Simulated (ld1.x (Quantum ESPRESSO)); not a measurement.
# Transferability test, TM potential for polonium

ld1.x (Quantum ESPRESSO) 7.5 input, shortened:

```
&input
   title='Po', zed=84., rel=2, dft='PBE', iswitch=3,
   config='[Xe] 4f14 5d10 5f-2 6s2 6p4', rel_dist='average'
 /
 &inputp
   pseudotype=2, tm=.true., lloc=-2, rcloc=1.65,
   nlcc=.true., rcore=0.95
 /
4
6S  1  0   2.00   0.00  1.65  1.65  0.0
6P  2  1   4.00   0.00  2.30  2.30  0.0
5D  3  2  10.00   0.00  1.50  1.50  0.0
5F  4  3  -2.00   0.10  2.20  2.20  0.0
 &test
   configts(1)='5d10 6s2 6p4'
 /
```

Open shells are filled in proportion to 2j + 1 (rel_dist='average').

Energies are relative to the spin-unpolarised reference configuration 5d10 6s2 6p4; without spin polarisation the order of configurations can differ from experiment.

Task: Give the all-electron excitation energy and the error of the potential for: 5d10 6s2 6p3; 5d10 6s2 6p2; 5d10 6s2 6p1; 5d10 6s2 6p4.3; 5d10 6s0 6p6; 5d10 6s1 6p4; 5d10 6s2 6p0.

Result:

```tsv
valence configuration	charge	ΔE all-electron (eV)	error AE − PS (meV)
5d10 6s2 6p3	+1	9.386	+4.4
5d10 6s2 6p2	+2	26.583	+20
5d10 6s2 6p1	+3	52.331	+43
5d10 6s2 6p4.3	-0.3	-1.437	+0.3
5d10 6s0 6p6	0	22.642	-8.8
5d10 6s1 6p4	+1	21.251	+17
5d10 6s2 6p0	+4	87.214	+47
```

Timing: the calculation behind this took 2.4 s on one thread (processor not recorded).
